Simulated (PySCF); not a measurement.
BBrH2O2. Atoms are numbered in the order given.

```xyz
6

B     -0.0048     0.9579     0.0000
Br    -0.0175    -0.9793     0.0000
O     -1.1905     1.5920     0.0000
H     -1.0807     2.5504     0.0000
O      1.1627     1.6411     0.0000
H      1.9387     1.0724     0.0000
```
Charge 0, spin multiplicity 1.

The structure is a stationary point at PBE0-D3(BJ)/def2-SVP. Other conformers were not sampled.

The numbers are results of B3LYP/def2-TZVPD (PySCF), not measurements.

Mulliken values depend strongly on the basis, most of all with diffuse functions as here. ESP charges are fitted to the potential on shells at 1.4 to 2.0 van der Waals radii. Atomic charges (e):

| atom | ESP fit | Mulliken | IAO | meta-Löwdin |
|---|---|---|---|---|
| B1 | 0.47 | 0.48 | 0.45 | (withheld) |
| Br2 | -0.16 | -0.30 | -0.10 | (withheld) |
| O3 | -0.57 | -0.36 | -0.55 | (withheld) |
| H4 | 0.44 | 0.30 | 0.38 | (withheld) |
| O5 | -0.56 | -0.41 | -0.57 | (withheld) |
| H6 | 0.38 | 0.30 | 0.39 | (withheld) |

### Question
Complete the blanks. (The exact figures need the calculation; the answer reports its results.)

### Answer

- B1, meta-Löwdin: 0.44
- Br2, meta-Löwdin: -0.14
- O3, meta-Löwdin: -0.51
- H4, meta-Löwdin: 0.36
- O5, meta-Löwdin: -0.52
- H6, meta-Löwdin: 0.37
